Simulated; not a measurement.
Ideal-gas functions of `F[C@H]1[SiH2][C@@H]1Cl` at 298.15 K and 1 bar, from a frequency run at PBE0-D4/def2-TZVP.

Molar mass 110.59 g/mol, point group C1 (symmetry number 1), electronic degeneracy 1, moments of inertia 117.533, 235.26, 329.574 u Å². Harmonic wavenumbers (cm⁻¹, unscaled): 135, 236, 282, 333, 488, 544, 616, 677, 707, 823, 897, 944, 1008, 1092, 1142, 1237, 1383, 2265, 2295, 3128, 3147.

Use S(trans) = R[1.5 ln M + 2.5 ln T − 1.1517]; rotational temperatures θ = 24.2544 K / I; S(rot) = R[ln(√π/σ · √(T³/θAθBθC)) + 1.5]; for each mode x = 1.438777 ν̃/T, S = R[x/(eˣ − 1) − ln(1 − e⁻ˣ)] and H = RT x/(eˣ − 1); 1 cm⁻¹ = 0.0119627 kJ/mol; R = 8.31446 J/(mol·K).

By hand: the entropy, in J/(mol·K).

Translation 167.5. Rotation: θ = 0.2064, 0.1031, 0.0736 K, giving 115.1. Vibration, mode by mode: 12.02, 7.67, 6.37, 5.21, 2.88, 2.33, 1.77, 1.40, 1.25, 0.79, 0.59, 0.49, 0.38, 0.27, 0.22, 0.15, 0.08, 0.00, 0.00, 0.00, 0.00, in all 43.9. Electronic 0.0. Sum 326.5 J/(mol·K).

By hand: H − E and G − E in kJ/mol, counted from the electronic energy.

Zero-point energy ½ × 23379 × 0.0119627 = 139.8; thermal vibration 8.1; translation, rotation and pV give 4 RT = 9.9. H − E = 157.8 kJ/mol, and G − E = 157.8 − 298.15 × 326.5/1000 = 60.5 kJ/mol.

Vibration gives 13 % of the entropy, 12.0 J/(mol·K) of it from the mode under 150 cm⁻¹: soft modes count most, and the harmonic formula is weakest for them. The sum counts one conformer and one mirror image; others add a mixing term.

Wall-clock times of runs on this molecule (9 atoms): PBE0-D4/def2-TZVP relaxation, 34 s; PBE0-D4/def2-TZVP vibrational analysis, 2 min. They ran on 4 threads of Intel Xeon Platinum 8259CL (where recorded). Some hosts were shared, so the times are rough. The program was a development build.
